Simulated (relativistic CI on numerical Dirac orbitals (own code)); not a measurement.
Line list: Electric-dipole lines, Og16+

Method of calculation: Dirac-Coulomb-Breit CI, separate exchange-only KLI orbitals for each configuration, model QED, unscaled Slater integrals (own radial code, finite nucleus).

CI space (outside the closed core [Xe] 4f14 5d10): 5f14.6s2.6p6.6d2, 5f14.6s2.6p6.6d.7s, 5f14.6s2.6p6.6d.6f, 5f14.6s2.6p6.7s2, 5f14.6s2.6p5.6d3, 5f14.6s2.6p6.5g2, 5f14.6s2.6p6.6f2, 5f14.6s2.6p6.6d.5g, 5f14.6s2.6p6.6d.7p, 5f14.6s2.6p6.5g.7s, 5f14.6s2.6p6.7s.7p, 5f14.6s2.6p6.6f.7s, 5f14.6s2.6p6.6d.6g, 5f14.6s2.6p5.6d2.6f, 5f14.6s2.6p6.5g.7p, 5f14.6s2.6p6.7p2, 5f14.6s2.6p6.5g.6f, 5f14.6s2.6p6.6f.7p, 5f14.6s2.6p6.6d.7d, 5f14.6s.6p6.6d3, 5f14.6s2.6p6.6d.8s, 5f13.6s2.6p6.6d2.5g, 5f14.6s2.6p6.6g2, 5f14.6s2.6p5.6d2.7s, 5f14.6s2.6p6.6g.7s, 5f13.6s2.6p6.6d3, 5f14.6s2.6p5.6d2.6g, 5f14.6s2.6p6.6d.8p, 5f14.6s2.6p6.6d.7f. Double excitations out of closed p, d and f shells are left out; levels of such configurations are missing from the list, as are those of other unlisted configurations, and high levels can miss mixing partners. These lack a partner that the ground configuration has and come out too high: 5f14.6s2.6p5.6d2.6f, 5f13.6s2.6p6.6d2.5g, 5f14.6s2.6p5.6d2.7s, 5f14.6s2.6p5.6d2.6g.

| λ vac (nm) | Lower | Upper | A (s⁻¹) | gf | Branching (%) |
| --- | --- | --- | --- | --- | --- |
| 8.2030 | 5f14.6s2.6p6.6d2 3F_2 [1] | 5f13.6s2.6p6.6d3 3G°_3 [282] | 7.02e+11 | 4.96e+00 | 99.8 |
| 11.202 | 5f14.6s2.6p6.6d2 3F_2 [1] | 5f14.6s2.6p5.6d2.7s 3G°_3 [148] | 4.28e+11 | 5.64e+00 | 98.8 |
| 11.259 | 5f14.6s2.6p6.6d2 3F_3 [3] | 5f14.6s2.6p5.6d2.7s 3G°_4 [159] | 3.58e+11 | 6.12e+00 | 99.7 |
| 13.194 | 5f14.6s2.6p6.6d.7s 3D_1 [10] | 5f14.6s2.6p6.6f.7s 3F°_2 [214] | 1.08e+12 | 1.40e+01 | 87.4 |
| 13.227 | 5f14.6s2.6p6.6d.7s 3D_2 [11] | 5f14.6s2.6p6.6f.7s 3F°_3 [216] | 1.11e+12 | 2.04e+01 | 91.8 |
| 13.272 | 5f14.6s2.6p6.6d2 3F_2 [1] | 5f14.6s2.6p5.6d3 3G°_3 [98] | 3.46e+11 | 6.40e+00 | 91.0 |
| 13.372 | 5f14.6s2.6p6.6d2 3F_2 [1] | 5f14.6s2.6p6.6d.6f 3G°_3 [93] | 3.80e+11 | 7.13e+00 | 88.6 |
| 13.410 | 5f14.6s2.6p6.6d2 3F_3 [3] | 5f14.6s2.6p6.6d.6f 3F°_3 [124] | 2.95e+11 | 5.56e+00 | 43.3 |
| 13.447 | 5f14.6s2.6p6.6d2 3F_3 [3] | 5f14.6s2.6p6.6d.6f 3G°_4 [122] | 3.68e+11 | 8.98e+00 | 56.4 |
| 13.645 | 5f14.6s2.6p6.6d2 3P_2 [4] | 5f14.6s2.6p6.6d.6f 3F°_3 [124] | 3.54e+11 | 6.91e+00 | 51.9 |
| 13.766 | 5f14.6s2.6p6.6d2 1G_4 [5] | 5f14.6s2.6p6.6d.6f 3G°_5 [123] | 5.46e+11 | 1.71e+01 | 94.3 |
| 13.768 | 5f14.6s2.6p6.6d2 1G_4 [5] | 5f14.6s2.6p6.6d.6f 3G°_4 [122] | 2.84e+11 | 7.25e+00 | 43.4 |
| 13.805 | 5f14.6s2.6p5.6d3 3F°_3 [19] | 5f14.6s2.6p5.6d2.6f 3G_4 [376] | 6.30e+11 | 1.62e+01 | n/a |
| 13.941 | 5f14.6s2.6p6.6d.7s 1D_2 [13] | 5f14.6s2.6p5.6d2.7s 1D°_2 [233] | 8.15e+11 | 1.19e+01 | 90.3 |
| 13.941 | 5f14.6s2.6p6.6d.7s 3D_3 [12] | 5f14.6s2.6p5.6d2.7s 3D°_3 [231] | 6.32e+11 | 1.29e+01 | 66.4 |
| 14.094 | 5f14.6s2.6p6.6d.7s 3D_3 [12] | 5f14.6s2.6p5.6d2.7s 3P°_2 [227] | 7.12e+11 | 1.06e+01 | 94.9 |
| 14.202 | 5f14.6s2.6p6.6d2 1G_4 [5] | 5f14.6s2.6p5.6d3 1F°_3 [117] | 3.82e+11 | 8.09e+00 | 83.4 |
| 14.343 | 5f14.6s2.6p6.6d.7s 3D_3 [12] | 5f14.6s2.6p6.6f.7s 3F°_4 [223] | 6.66e+11 | 1.85e+01 | 89.2 |
| 14.345 | 5f14.6s2.6p6.6d2 3F_4 [7] | 5f14.6s2.6p5.6d3 3F°_4 [136] | 4.87e+11 | 1.35e+01 | 98.0 |
| 14.766 | 5f14.6s2.6p6.6d2 3F_4 [7] | 5f14.6s2.6p6.6d.6f 1H°_5 [133] | 3.99e+11 | 1.43e+01 | 87.7 |

Terms are leading LS components. Brackets give the number of a level in order of energy, since labels repeat. The list gives strong lines, with weight on those to low levels, without lines whose two gauges differ by over a factor of 2.5, among the lowest 400 of 2796 levels, so that lines to higher ones, which can be the strongest, are missing. Levels whose partners in the same complex of configurations lie outside the list can be far off, and so can their lines. Rates are taken at the computed energies, electric ones in the length gauge.

At this charge energies of transitions that change n are usually good to better than 1 %, and those within a shell (Δn = 0) to a few per cent. Terms inside the open d or f shell come out 10 to 20 % too wide with unscaled integrals.

LS names give the leading component of a level, which can be under half, so a name can repeat, a term be missing and a line seem to break the LS rules.

Time and hardware: the calculation behind this took 4.5 s (wall time) on one thread of Intel Xeon 6975P-C (Granite Rapids). The host was shared with other jobs.
